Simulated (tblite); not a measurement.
A geometry optimisation, step by step.

Compound: C2H5F3NSi (doublet state).
Atom-mapped SMILES: `[CH2:1][Si@@H:2]([NH2:3])[C:4]([F:5])([F:6])[F:7]` (hydrogens: H8, H9 on C1; H10 on Si2; H11, H12 on N3)

Computed with GFN2-xTB (tblite), gas phase: L-BFGS steps from a force-field or distance-geometry start until the largest atomic force falls under 0.01 eV/Å. 10 of its 120 geometries are shown.

Step 0: E = -695.8701 eV, largest atomic force 3.585 eV/Å
```
atom  x, y, z in Å  |  force x, y, z in eV/Å
C1     -0.112    1.711    0.890   -1.446  -0.011  -2.180
Si2     0.333    0.289   -0.245    3.257   0.982   1.132
N3      1.872   -0.493    0.259   -1.369  -0.407  -1.251
C4     -1.100   -0.907   -0.221   -1.026  -0.183   0.519
F5     -1.542   -1.118    1.091    0.165  -0.388  -1.851
F6     -2.134   -0.300   -0.909    0.439  -1.271   0.608
F7     -0.746   -2.081   -0.827   -1.093   0.605   0.712
H8      0.064    2.638    0.285   -0.004  -0.463   1.297
H9     -1.205    1.606    1.093    0.931   0.547   0.561
H10     0.481    0.732   -1.618   -0.053  -0.051  -0.329
H11     1.672   -1.364    0.780    0.528   0.629  -0.422
H12     2.418   -0.714   -0.602   -0.328   0.011   1.203
```

Step 13: E = -696.8185 eV, largest atomic force 0.312 eV/Å
```
atom  x, y, z in Å  |  force x, y, z in eV/Å
C1     -0.267    1.764    0.635    0.017   0.031   0.132
Si2     0.389    0.331   -0.331    0.125  -0.036   0.062
N3      1.770   -0.575    0.138    0.026  -0.067   0.021
C4     -1.110   -0.906   -0.236   -0.200  -0.037   0.019
F5     -1.540   -1.165    1.021    0.099  -0.024   0.024
F6     -2.195   -0.430   -0.884   -0.084  -0.003  -0.078
F7     -0.852   -2.111   -0.790    0.027  -0.010   0.022
H8      0.098    2.771    0.546    0.167   0.002  -0.057
H9     -1.134    1.692    1.268   -0.075  -0.108   0.059
H10     0.561    0.679   -1.724    0.020   0.037  -0.309
H11     1.736   -1.319    0.815   -0.119   0.039   0.125
H12     2.545   -0.732   -0.485   -0.003   0.175  -0.020
```

Step 26: E = -696.9038 eV, largest atomic force 0.108 eV/Å
```
atom  x, y, z in Å  |  force x, y, z in eV/Å
C1     -0.214    1.725    0.627    0.020   0.023  -0.024
Si2     0.331    0.334   -0.462    0.022  -0.003   0.025
N3      1.635   -0.682    0.021    0.032   0.028  -0.011
C4     -1.152   -0.910   -0.287    0.005  -0.048   0.008
F5     -1.469   -1.128    1.013   -0.006  -0.046   0.020
F6     -2.305   -0.522   -0.871    0.039   0.033  -0.036
F7     -0.862   -2.121   -0.801   -0.086  -0.064  -0.014
H8      0.275    2.683    0.644    0.020   0.017   0.013
H9     -1.031    1.623    1.324    0.022   0.018  -0.036
H10     0.574    0.625   -1.871   -0.077  -0.001   0.048
H11     1.645   -1.138    0.920   -0.054  -0.017  -0.020
H12     2.574   -0.489   -0.283    0.063   0.060   0.025
```

Step 40: E = -696.9282 eV, largest atomic force 0.086 eV/Å
```
atom  x, y, z in Å  |  force x, y, z in eV/Å
C1     -0.179    1.713    0.617   -0.034   0.073  -0.020
Si2     0.326    0.304   -0.467   -0.013   0.004   0.068
N3      1.673   -0.654    0.018    0.025   0.005  -0.043
C4     -1.154   -0.946   -0.278   -0.011   0.004  -0.013
F5     -1.494   -1.183    1.012    0.029   0.004  -0.007
F6     -2.278   -0.480   -0.866   -0.037  -0.006   0.003
F7     -0.930   -2.158   -0.822    0.017   0.006   0.000
H8      0.351    2.647    0.644    0.080   0.021  -0.022
H9     -1.021    1.677    1.288   -0.048  -0.062  -0.003
H10     0.463    0.608   -1.888    0.020  -0.042   0.052
H11     1.631   -1.198    0.868    0.018   0.006  -0.067
H12     2.612   -0.331   -0.154   -0.045  -0.014   0.050
```

Step 53: E = -696.9376 eV, largest atomic force 0.087 eV/Å
```
atom  x, y, z in Å  |  force x, y, z in eV/Å
C1     -0.175    1.740    0.599   -0.018  -0.036   0.007
Si2     0.315    0.299   -0.451    0.003   0.035  -0.047
N3      1.684   -0.644   -0.002   -0.067  -0.024   0.050
C4     -1.162   -0.952   -0.263    0.016  -0.002  -0.013
F5     -1.480   -1.224    1.025    0.018   0.012   0.007
F6     -2.298   -0.486   -0.826    0.011  -0.003   0.021
F7     -0.930   -2.147   -0.839    0.001  -0.007  -0.002
H8      0.418    2.635    0.666    0.010  -0.010  -0.006
H9     -1.053    1.737    1.223   -0.016   0.017  -0.009
H10     0.453    0.568   -1.880   -0.018   0.015   0.019
H11     1.635   -1.304    0.760   -0.023   0.002  -0.021
H12     2.596   -0.222   -0.038    0.083   0.002  -0.005
```

Step 66: E = -696.9429 eV, largest atomic force 0.033 eV/Å
```
atom  x, y, z in Å  |  force x, y, z in eV/Å
C1     -0.186    1.752    0.587   -0.001   0.030  -0.002
Si2     0.319    0.316   -0.460    0.004  -0.001   0.016
N3      1.675   -0.638   -0.003   -0.015   0.005   0.020
C4     -1.138   -0.953   -0.249    0.009  -0.012   0.005
F5     -1.393   -1.241    1.050   -0.015   0.007  -0.005
F6     -2.303   -0.503   -0.760    0.006   0.003   0.023
F7     -0.910   -2.142   -0.842    0.006  -0.006  -0.020
H8      0.444    2.617    0.703    0.016   0.004   0.015
H9     -1.119    1.809    1.123    0.001  -0.028  -0.018
H10     0.439    0.607   -1.885   -0.007  -0.001  -0.029
H11     1.575   -1.388    0.663    0.020   0.013   0.001
H12     2.597   -0.236    0.046   -0.025  -0.015  -0.006
```

Step 79: E = -696.9445 eV, largest atomic force 0.037 eV/Å
```
atom  x, y, z in Å  |  force x, y, z in eV/Å
C1     -0.183    1.761    0.579    0.010   0.020  -0.013
Si2     0.319    0.321   -0.464    0.018  -0.016   0.003
N3      1.670   -0.630    0.008    0.013  -0.014   0.002
C4     -1.131   -0.953   -0.241   -0.009  -0.011  -0.013
F5     -1.371   -1.270    1.054   -0.002   0.020  -0.020
F6     -2.302   -0.493   -0.730   -0.011  -0.012   0.029
F7     -0.908   -2.129   -0.863   -0.009  -0.008  -0.012
H8      0.466    2.604    0.746   -0.020  -0.029   0.010
H9     -1.141    1.825    1.065   -0.006   0.024   0.006
H10     0.416    0.591   -1.898    0.010   0.000   0.017
H11     1.572   -1.391    0.661   -0.018   0.003   0.009
H12     2.594   -0.237    0.056    0.021   0.024  -0.019
```

Step 93: E = -696.9518 eV, largest atomic force 0.052 eV/Å
```
atom  x, y, z in Å  |  force x, y, z in eV/Å
C1     -0.191    1.768    0.567    0.011   0.031  -0.024
Si2     0.324    0.320   -0.457   -0.005  -0.007  -0.013
N3      1.674   -0.631    0.012   -0.019  -0.006   0.037
C4     -1.125   -0.958   -0.233   -0.005  -0.011  -0.001
F5     -1.288   -1.360    1.050    0.008  -0.016   0.004
F6     -2.323   -0.469   -0.615    0.006   0.013   0.006
F7     -0.940   -2.086   -0.947   -0.028  -0.015   0.006
H8      0.499    2.526    0.900   -0.008  -0.051  -0.007
H9     -1.213    1.936    0.860   -0.007   0.008   0.003
H10     0.404    0.547   -1.900    0.031   0.033   0.010
H11     1.572   -1.332    0.731    0.034   0.012  -0.009
H12     2.610   -0.261    0.005   -0.020   0.010  -0.011
```

Step 106: E = -696.9606 eV, largest atomic force 0.054 eV/Å
```
atom  x, y, z in Å  |  force x, y, z in eV/Å
C1     -0.206    1.765    0.543    0.048   0.020  -0.005
Si2     0.321    0.304   -0.454   -0.001   0.004  -0.004
N3      1.677   -0.623    0.035   -0.010   0.014  -0.018
C4     -1.132   -0.977   -0.225   -0.009   0.002  -0.007
F5     -1.212   -1.479    1.028    0.024   0.006  -0.003
F6     -2.341   -0.432   -0.478   -0.010   0.000  -0.001
F7     -1.029   -2.044   -1.040   -0.013   0.002  -0.003
H8      0.498    2.385    1.073   -0.031  -0.018  -0.012
H9     -1.232    2.076    0.628   -0.019   0.001   0.006
H10     0.430    0.520   -1.897   -0.008   0.000   0.004
H11     1.618   -1.229    0.837    0.012  -0.039   0.035
H12     2.610   -0.267   -0.077    0.018   0.009   0.007
```

Step 119: E = -696.9618 eV, largest atomic force 0.008 eV/Å
```
atom  x, y, z in Å  |  force x, y, z in eV/Å
C1     -0.205    1.774    0.526    0.000  -0.001  -0.005
Si2     0.322    0.305   -0.458   -0.001   0.000   0.000
N3      1.677   -0.616    0.041    0.000   0.003  -0.001
C4     -1.128   -0.980   -0.220    0.001   0.000   0.000
F5     -1.160   -1.509    1.024   -0.002  -0.005   0.000
F6     -2.345   -0.432   -0.418    0.000   0.003   0.007
F7     -1.054   -2.028   -1.062   -0.003   0.004  -0.002
H8      0.481    2.350    1.123   -0.001   0.002  -0.004
H9     -1.221    2.130    0.542    0.000  -0.006   0.002
H10     0.416    0.514   -1.902    0.005   0.001  -0.001
H11     1.610   -1.267    0.807   -0.004   0.000   0.001
H12     2.608   -0.242   -0.029    0.005   0.001   0.001
```

Task: Summarise the path.

Result: The energy falls by 105.33 kJ/mol from step 0 to step 119; nine tenths of that is first reached at step 17. It rises by more than 0.2 meV at steps 85, 88, 91 and 94. The largest force goes from 3.585 to 0.008 eV/Å. Among the bonds Si2–N3 changes most (a near tie, within 0.001 Å, with another), from 1.799 to 1.713 Å; the atoms move by 0.526 Å rms after alignment.

Task: Follow the three bonds and two angles with the largest change from start to end.

Result: 
| step | E above end (kJ/mol) | largest force (eV/Å) | Si2–N3 (Å) | Si2–C4 (Å) | C4–F5 (Å) | Si2–C1–H8 (°) | Si2–C1–H9 (°) |
| --- | --- | --- | --- | --- | --- | --- | --- |
| 0 | 105.33 | 3.585 | 1.799 | 1.867 | 1.400 | 105.2 | 105.7 |
| 5 | 27.29 | 0.900 | 1.715 | 1.938 | 1.352 | 115.2 | 121.2 |
| 10 | 15.74 | 0.274 | 1.722 | 1.964 | 1.353 | 122.2 | 123.2 |
| 16 | 10.74 | 0.308 | 1.714 | 1.944 | 1.352 | 124.9 | 120.4 |
| 21 | 7.47 | 0.234 | 1.717 | 1.961 | 1.357 | 125.0 | 121.9 |
| 26 | 5.60 | 0.108 | 1.723 | 1.944 | 1.355 | 123.1 | 122.2 |
| 31 | 4.42 | 0.104 | 1.724 | 1.946 | 1.356 | 123.1 | 122.0 |
| 36 | 3.79 | 0.091 | 1.722 | 1.947 | 1.355 | 123.2 | 121.9 |
| 41 | 3.13 | 0.108 | 1.723 | 1.947 | 1.354 | 122.7 | 123.7 |
| 47 | 2.63 | 0.055 | 1.722 | 1.944 | 1.354 | 121.8 | 123.3 |
| 52 | 2.39 | 0.077 | 1.723 | 1.945 | 1.354 | 122.4 | 123.1 |
| 57 | 2.13 | 0.056 | 1.721 | 1.944 | 1.354 | 122.5 | 123.1 |
| 62 | 1.94 | 0.065 | 1.720 | 1.945 | 1.354 | 121.6 | 123.5 |
| 67 | 1.81 | 0.027 | 1.720 | 1.944 | 1.355 | 121.7 | 123.9 |
| 72 | 1.75 | 0.018 | 1.719 | 1.944 | 1.355 | 122.1 | 123.3 |
| 78 | 1.70 | 0.033 | 1.719 | 1.943 | 1.355 | 122.3 | 123.0 |
| 83 | 1.56 | 0.076 | 1.717 | 1.944 | 1.353 | 122.6 | 123.0 |
| 88 | 2.13 | 0.605 | 1.715 | 1.945 | 1.356 | 123.6 | 121.1 |
| 93 | 0.97 | 0.052 | 1.717 | 1.945 | 1.353 | 123.0 | 122.6 |
| 98 | 0.50 | 0.134 | 1.717 | 1.947 | 1.354 | 122.4 | 123.0 |
| 103 | 0.20 | 0.030 | 1.715 | 1.949 | 1.353 | 122.1 | 123.3 |
| 109 | 0.06 | 0.037 | 1.714 | 1.953 | 1.352 | 122.4 | 123.0 |
| 114 | 0.01 | 0.014 | 1.713 | 1.953 | 1.352 | 122.6 | 122.8 |
| 119 | 0.00 | 0.008 | 1.713 | 1.952 | 1.352 | 122.7 | 122.8 |

The cost below is that of the whole relaxation. On an Arm Neoverse V2 with one thread, on a shared host, this took 0.55 s wall.
